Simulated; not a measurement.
Reactions of `ClB[CH2][SnH3]`.

Computed with an electronic-structure code on PBE0-D4/def2-TZVP structures; ΔE is electronic, products minus reactants. CCSD(T)/CBS is the MP2 limit (def2-TZVPP, def2-QZVPP) plus CCSD(T) − MP2 in def2-TZVPP, frozen cores. This one scheme is used for every species. DFT in def2-TZVPP. Elements past krypton have def2 core potentials. For Sn outer-core shells are correlated without core-valence functions, which leaves a few kJ/mol of doubt a bond. Each species was taken in one conformer, which may not be the lowest.

```csv
reaction,B2PLYP (eV)
`ClB[CH2][SnH3]` + ethane → `CC[CH2][SnH3]` + `BCl`,0.91
`ClB[CH2][SnH3]` + `OCF` → `OC(F)BCl` + `[CH3][SnH3]`,0.50
`ClB[CH2][SnH3]` + H₂O → `O[CH2][SnH3]` + `BCl`,1.53
`ClB[CH2][SnH3]` + ethylmethylamine → `CCN(C)BCl` + `[CH3][SnH3]`,-1.21
`ClB[CH2][SnH3]` + `FCS` → `F[CH2][SnH3]` + `SCBCl`,0.65
`ClB[CH2][SnH3]` + H₂O → `OCBCl` + `[SnH4]`,1.06
`ClB[CH2][SnH3]` + `SCCS` → `SC[CH2][SnH3]` + `SCBCl`,0.46
`ClB[CH2][SnH3]` + `N[SiH3]` → `[SiH3][NH][SnH3]` + `CBCl`,0.00
`ClB[CH2][SnH3]` + `NCF` → `FC[NH][SnH3]` + `CBCl`,0.12
`ClB[CH2][SnH3]` + CH₃SH → `C[S][SnH3]` + `CBCl`,-0.53
```

(1) Give the CCSD(T)/CBS values in the same order. (Best estimate.)

Largest T1 diagnostic: 0.013, for `[SnH4]`.

Results:

(1) The program gave: 0.90, 0.55, 1.67, -1.20, 0.68, 1.24, 0.49, 0.03, 0.16, -0.49 eV.

Wall times of runs on species here (3 to 15 atoms): PBE0-D4/def2-TZVPP single point (25 runs), 0.2 to 20 s each on 2 to 4 threads, plus one NVIDIA H100 GPU for one of the runs; PBE0-D4/def2-TZVP vibrational analysis (19 runs), 0.8 s to 3.2 min each on 2 to 4 threads. They ran on various AMD EPYC, Arm Neoverse and Intel Xeon processors (where recorded). Some hosts and some GPUs were shared, and the program was a development build.
